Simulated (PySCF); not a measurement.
CHN, triplet, geometry from GFN2-xTB (a higher spin typed on purpose: for a closed-shell molecule this is an excited state). Base run: R2SCAN/def2-SVP (PySCF).

Input for PySCF:
```python
from pyscf import gto, scf, dft

mol = gto.Mole()
mol.atom = '''
    C     0.668656    0.149336   -0.275165
    N    -0.398264   -0.092347    0.284521
    H    -1.224084   -0.249586   -0.340656
'''
mol.basis = 'def2-svp'
mol.charge = 0
mol.spin = 2
mol.verbose = 4
mol.symmetry = True
mol.build()

mf = dft.UKS(mol)
mf.xc = 'r2scan'
mf.kernel()
mf.analyze()
```

Variants of this job, named by their change:

| change | ΔE vs base (mEh) | point group used | SCF cycles |
|---|---|---|---|
| base | 0.000 | Cs | 11 |
| symmetry = off | 0.000 | C1 | 11 |
| irrep_nelec = A':(8, 5) A":(0, 1) | 399.5 | Cs | 10 |
| irrep_nelec = A':(6, 5) A":(2, 1) | 62.221 | Cs | 12 |

Open shells are given as the SCF converged; they aren't shown to be the lowest states, and a large step between rows can be another state.
